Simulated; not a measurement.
The gradient vanishes at this geometry of C2H3B.

```xyz
6

C      0.9526     0.0636     0.0053
C      0.6355    -0.5999     1.0622
B     -0.6308    -0.0675     0.0383
H      1.5256     0.5680    -0.7599
H     -1.5771    -0.4922     0.6292
H     -0.9058     0.5279    -0.9751
```
Charge 0, spin multiplicity 1.

Q: A frequency calculation with PBE/def2-TZVP, restricted as run follows. What does it show?

A: Minimum. Harmonic wavenumbers (cm⁻¹): 317, 398, 703, 733, 839, 882 (the lowest ones). Another start of this set ends 1.89 eV lower at this level (B1C=C1; C2v).
